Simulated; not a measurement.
Problem. Coulomb parameter of the 3d shell of neutral cobalt in the model configuration [Ar] 3d5 4s2 4p2, as a second difference U = [E(n + 0.5) + E(n - 0.5) - 2 E(n)] / (0.5)^2 with all orbitals relaxed. "Bare": the charge of the atom changes with n. "Screened": the 4p shell takes up the change at fixed total charge, which measures U(3d,3d) + U(4p,4p) - 2 U(3d,4p). Method: scalar-relativistic Kohn-Sham, PBEsol, spin-unpolarised, spherical densities, point nucleus; computed with a radial shooting solver on a logarithmic mesh with Libxc functionals. Estimate both.

Solution. U(bare) = 15.105 eV, U(screened by 4p) = 6.798 eV, against the Slater integral F0(3d,3d) = 27.498 eV with frozen orbitals. The step up makes a negative ion, whose loosely bound charge lowers the bare value.

Time and hardware: 5 timed runs behind this took 0.1 to 0.12 s of wall time each (median 0.11 s), on one thread (processor not recorded).
